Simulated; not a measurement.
Reactions of `C[SiH2]BO`.

Gas-phase electronic energies from the program, PBE0-D4/def2-TZVP geometries. CCSD(T)/CBS is the MP2 limit (def2-TZVPP, def2-QZVPP) plus CCSD(T) − MP2 in def2-TZVPP, frozen cores. This one scheme is used for every species, atoms too. DFT in def2-TZVPP. B3LYP here is the variant with VWN-RPA as its local correlation; programs differ in this. No spin–orbit coupling; open shells (•) take unrestricted orbitals. Spin–orbit coupling would lower the free atoms: a little for B, C, O, Si. Elements past krypton have def2 core potentials. For Ge, Sb, Te outer-core shells are correlated without core-valence functions, so the limit isn't a true one: a few kJ/mol of doubt a bond, and 10 to 20 or more in all where bonds break to atoms. Scalar relativity is left out up to krypton. Each species was taken in one conformer, which may not be the lowest.

| reaction | PBE0-D4 (kJ/mol) | B3LYP-D4 (kJ/mol) | B2PLYP (kJ/mol) | CCSD(T)/CBS(def2) (kJ/mol) |
| --- | --- | --- | --- | --- |
| `C[SiH2]BO` → B• + C• + 7 H• + O• + Si• | 3941 | 3956 | 3915 | 3949 |
| `C[SiH2]BO` + CH₃OH → `COBO` + `C[SiH3]` | -162 | -172 | -176 | -168 |
| `C[SiH2]BO` + `OB(O)[TeH]` → `C[SiH2][Te]B(O)O` + `BO` | -93 | -94 | -95 | -100 |
| `C[SiH2]BO` + H₂ → `OB[SiH3]` + CH₄ | -30 | -33 | -36 | -29 |
| `C[SiH2]BO` → `CB[SiH2]O` | 54 | 51 | 51 | 50 |
| `C[SiH2]BO` + `BC` → `BC[SiH2]BO` + CH₄ | -28 | -23 | -21 | -25 |
| `C[SiH2]BO` → `BO[SiH2]C` | -101 | -116 | -120 | -116 |
| `C[SiH2]BO` + `[AlH3]` → `OB[SiH2][AlH2]` + CH₄ | -36 | -27 | -24 | -25 |
| `C[SiH2]BO` + `[SbH3]` → `O[BH][SbH2]` + `C[SiH3]` | -25 | -26 | -29 | -32 |
| `C[SiH2]BO` + `F[SiH]([AlH2])[GeH3]` → `OB[SiH](F)[AlH2]` + `C[SiH2][GeH3]` | -5 | -5 | -4 | -4 |

Largest T1 diagnostic: 0.015, for `OB[SiH2][AlH2]`.

Wall-clock times of runs on species here (2 to 13 atoms): PBE0-D4/def2-TZVPP single point (21 runs), 0.05 to 4.5 s each on 2 to 4 threads, plus one NVIDIA H100 GPU for one of the runs; PBE0-D4/def2-TZVP vibrational analysis (19 runs), 0.15 s to 2.9 min each on 2 to 4 threads. They ran on various AMD EPYC, Arm Neoverse and Intel Xeon processors (where recorded). Some hosts and some GPUs were shared, so the times are rough. The program was a development build.
